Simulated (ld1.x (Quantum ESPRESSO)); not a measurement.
## Pseudopotential generation for Tc (Z = 43): TM, LDA (PZ), fully relativistic.

Tc, norm-conserving Troullier–Martins (Kleinman–Bylander form), made with ld1.x (Quantum ESPRESSO) 7.5 (LDA (PZ), fully relativistic). Core [Ar] 3d10, reference 4s2 4p6 4d5 5s1.5 5p0.5. Waves: 4p (bound): rc 1.45 bohr; 4d (bound): rc 1.55 bohr; 4s (bound): rc 1.00 bohr. Local part: the s channel. Core correction: Bessel-smoothed model core inside 0.50 bohr.

Open shells are filled in proportion to 2j + 1 (rel_dist='average').

Occupied shells without a wave of their own: 5p, 5s. They enter only through the test configuration that unscreens the potential, and ld1.x also counts them in the model core charge.

(1) Tests: 4s2 4p6 4d5 5s2 5p0; 4s2 4p6 4d5 5s1 5p0; 4s2 4p6 4d5 5s0 5p0; 4s2 4p6 4d5.5 5s1.5 5p0; 4s2 4p6 4d5 5s1 5p1; 4s2 4p6 4d3 5s0 5p0; 4s2 4p5 4d5 5s2 5p0. Which has the largest error in its energy relative to the reference configuration, and how large is it?

Answers

(1) 4s2 4p6 4d3 5s0 5p0, with -1650 meV (all-electron minus pseudo) on +92.90 eV.

A Bessel basis up to 400 Ry misses an occupied level by 0.03 Ry, so cutoffs and ghosts were not judged. ld1.x takes every shell without a wave as core, so the model core holds the 5p, 5s electrons as well and exchange and correlation see them twice. This cancels in the reference configuration, but the file is broken for other ones, and its errors say nothing about a proper core correction.

The calculation behind this took 1.6 s on one thread (processor not recorded).
